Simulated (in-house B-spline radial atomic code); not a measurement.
Inner levels of californium as electrons are removed. A shift is the extra binding of the orbital against the neutral atom ([Rn] 5f10 7s2). The density at the nucleus is averaged over the nuclear charge. Computed with an all-electron radial atomic-structure program (B-spline basis): Dirac-Hartree-Fock, average of the configuration, finite nuclei.

```
  ion           configuration  shift of 3s1/2 (eV)  shift of 1s1/2 (eV)  shift of 3p3/2 (eV)  radius of 3s1/2 (bohr)  radius of 1s1/2 (bohr)  radius of 3p3/2 (bohr)  Σ<r²> (bohr²)  change of density at nucleus (bohr⁻³)
Cf19+      [Xe] 4f14 5d10 6s1               411.53               409.52               411.09                 0.13348                  0.0124                 0.14469         14.703                                 150.52
Cf20+          [Xe] 4f14 5d10               438.83               438.28               438.53                 0.13348                  0.0124                 0.14468         13.345                               -3686.17
Cf21+           [Xe] 4f14 5d9               477.37               478.05               476.93                 0.13347                  0.0124                 0.14467         12.626                               -3239.01
Cf22+           [Xe] 4f14 5d8               516.61               518.64               516.03                 0.13346                  0.0124                 0.14465         11.932                               -2774.41
Cf23+           [Xe] 4f14 5d7               556.57               560.02               555.84                 0.13345                  0.0124                 0.14463          11.26                               -2292.64
Cf24+           [Xe] 4f14 5d6                    ?                    ?                    ?                       ?                       ?                       ?              ?                                      ?
Cf25+           [Xe] 4f14 5d5               638.57               645.16               637.51                 0.13342                  0.0124                 0.14459         9.9806                               -1276.76
Cf26+           [Xe] 4f14 5d4                    ?                    ?                    ?                       ?                       ?                       ?              ?                                      ?
Cf27+           [Xe] 4f14 5d3                    ?                    ?                    ?                       ?                       ?                       ?              ?                                      ?
Cf28+           [Xe] 4f14 5d2               766.74               778.78               765.11                 0.13338                  0.0124                 0.14453         8.2044                                  375.9
Cf29+           [Xe] 4f14 5d1               810.81               824.88               808.98                 0.13336                  0.0124                  0.1445         7.6468                                 960.87
Cf30+               [Xe] 4f14               855.56               871.75               853.51                 0.13335                0.012401                 0.14448         7.1053                                   1563
Cf31+  [Kr] 4d10 4f14 5s2 5p5                903.5               924.87               901.15                 0.13333                  0.0124                 0.14446         6.6478                                1717.91
Cf32+  [Kr] 4d10 4f14 5s2 5p4               952.01               978.74               949.35                 0.13332                  0.0124                 0.14444         6.2006                                1870.79
Cf33+  [Kr] 4d10 4f14 5s2 5p3              1001.07              1033.35               998.09                  0.1333                  0.0124                 0.14442         5.7633                                2021.58
Cf34+  [Kr] 4d10 4f14 5s2 5p2              1050.69              1088.69              1047.38                 0.13329                  0.0124                  0.1444         5.3357                                2169.84
Cf35+  [Kr] 4d10 4f14 5s2 5p1              1100.86              1144.78              1097.21                 0.13327                  0.0124                 0.14438         4.9173                                2315.56
Cf36+      [Kr] 4d10 4f14 5s2              1151.59               1201.6              1147.59                 0.13325                  0.0124                 0.14436         4.5079                                2458.34
Cf37+      [Kr] 4d10 4f14 5s1              1204.92              1261.67              1201.32                 0.13325                  0.0124                 0.14433          4.158                                 -11245
Cf38+          [Kr] 4d10 4f14              1258.78              1322.45              1255.58                 0.13325                  0.0124                  0.1443         3.8149                               -25330.9
```

Fill in the row of Cf24+.

shift of 3s1/2 (eV): 597.22; shift of 1s1/2 (eV): 602.19; shift of 3p3/2 (eV): 596.33; radius of 3s1/2 (bohr): 0.13343; radius of 1s1/2 (bohr): 0.0124; radius of 3p3/2 (bohr): 0.14461; Σ<r²> (bohr²): 10.61; change of density at nucleus (bohr⁻³): -1793.2.

Fill in the row of Cf26+.

shift of 3s1/2 (eV): 680.61; shift of 1s1/2 (eV): 688.92; shift of 3p3/2 (eV): 679.37; radius of 3s1/2 (bohr): 0.13341; radius of 1s1/2 (bohr): 0.0124; radius of 3p3/2 (bohr): 0.14457; Σ<r²> (bohr²): 9.3704; change of density at nucleus (bohr⁻³): -742.95.

Fill in the row of Cf27+.

shift of 3s1/2 (eV): 723.33; shift of 1s1/2 (eV): 733.46; shift of 3p3/2 (eV): 721.9; radius of 3s1/2 (bohr): 0.13339; radius of 1s1/2 (bohr): 0.0124; radius of 3p3/2 (bohr): 0.14455; Σ<r²> (bohr²): 8.7786; change of density at nucleus (bohr⁻³): -192.25.

Run times: 21 timed runs behind this took 0.74 to 3.7 s of wall time each (median 1.1 s), on one thread (processor not recorded).
